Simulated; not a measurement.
Species: the astatine ion At36+. Configuration: [Kr] 4d10 4f3. Calculated with a radial shooting solver on a logarithmic mesh with Libxc functionals: scalar-relativistic Kohn-Sham, BLYP, spin-polarised, spherical densities, finite nucleus; open shells are filled with parallel spins first (spin-orbit coupling, left out, can overturn this in heavy ions); Fermi nuclear charge, rms radius 5.5391 fm.

Radial electron density D(r) = 4 pi r^2 rho(r):

| r (bohr) | D(r) (e/bohr) | spin D(r) |
|---|---|---|
| 0.001983 | 36.48 | -0.000319 |
| 0.002236 | 42.16 | -0.000366 |
| 0.002521 | 48.45 | -0.000418 |
| 0.002842 | 55.33 | -0.000474 |
| 0.003205 | 62.74 | -0.000533 |
| 0.003613 | 70.59 | -0.000595 |
| 0.004074 | 78.71 | -0.000659 |
| 0.004593 | 86.91 | -0.000722 |
| 0.005179 | 94.90 | -0.000786 |
| 0.005886 | 102.8 | -0.000852 |
| 0.006637 | 109.3 | -0.000915 |
| 0.007483 | 114.6 | -0.000981 |
| 0.008437 | 118.1 | -0.00106 |
| 0.009513 | 119.8 | -0.00115 |
| 0.01073 | 119.6 | -0.00129 |
| 0.01209 | 117.6 | -0.00149 |
| 0.01363 | 114.3 | -0.00178 |
| 0.01537 | 110.5 | -0.00219 |
| 0.01733 | 107.4 | -0.00276 |
| 0.01954 | 106.1 | -0.00350 |
| 0.02204 | 107.7 | -0.00440 |
| 0.02484 | 113.1 | -0.00538 |
| 0.02824 | 123.0 | -0.00636 |
| 0.03184 | 135.0 | -0.00692 |
| 0.0359 | 147.5 | -0.00669 |
| 0.04047 | 157.7 | -0.00496 |
| 0.04563 | 163.0 | -0.000547 |
| 0.05145 | 161.8 | 0.00862 |
| 0.05801 | 154.4 | 0.0264 |
| 0.06541 | 143.5 | 0.0599 |
| 0.07375 | 133.6 | 0.122 |
| 0.08315 | 129.1 | 0.234 |
| 0.09375 | 132.1 | 0.430 |
| 0.1057 | 140.9 | 0.759 |
| 0.1192 | 149.4 | 1.28 |
| 0.1355 | 150.3 | 2.12 |
| 0.1527 | 138.6 | 3.21 |
| 0.1722 | 116.9 | 4.59 |
| 0.1942 | 92.71 | 6.18 |
| 0.2189 | 75.48 | 7.79 |
| 0.2468 | 70.31 | 9.15 |
| 0.2783 | 74.68 | 9.93 |
| 0.3138 | 80.28 | 9.88 |
| 0.3538 | 78.75 | 8.93 |
| 0.3989 | 67.11 | 7.26 |
| 0.4497 | 48.66 | 5.26 |
| 0.5071 | 29.67 | 3.35 |
| 0.5763 | 14.28 | 1.76 |
| 0.6498 | 5.866 | 0.816 |
| 0.7326 | 1.945 | 0.315 |
| 0.826 | 0.5117 | 0.0989 |
| 0.9314 | 0.1051 | 0.0247 |
| 1.05 | 0.01650 | 0.00477 |
| 1.184 | 0.001884 | 0.000674 |

D(r) has 4 maxima, at r = 0.00998, 0.0475, 0.128, 0.327 bohr, and minima at 0.0195, 0.0838, 0.245 bohr, inside which lie 1.86, 10.97, 29.52 electrons.

Run time: the calculation behind this took 0.21 s of wall time on one thread (processor not recorded).
